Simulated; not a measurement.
The numbers below are computed, except where a source is named.
All-electron atom: Sb9+ in [Ar] 3d10 4s1 4p6 4d7 (not the ground configuration). Level of theory: scalar-relativistic Kohn-Sham, PBE, spin-polarised, spherical densities, finite nucleus; open shells are filled with parallel spins first (spin-orbit coupling, left out, can overturn this in heavy ions); Fermi nuclear charge, rms radius 4.6802 fm (a radial shooting solver on a logarithmic mesh with Libxc functionals).

X-ray form factor f0, the Fourier transform of the density (f0(0) = 42):

sin(theta)/lambda (1/angstrom),f0 (electrons)
0.05,41.745
0.1,40.999
0.15,39.815
0.2,38.274
0.25,36.473
0.3,34.514
0.4,30.501
0.5,26.826
0.6,23.774
0.8,19.495
1,16.676
1.25,13.819
1.5,11.276
2,7.616

Timing: the run behind this took 0.21 s of wall time on one thread (processor not recorded).
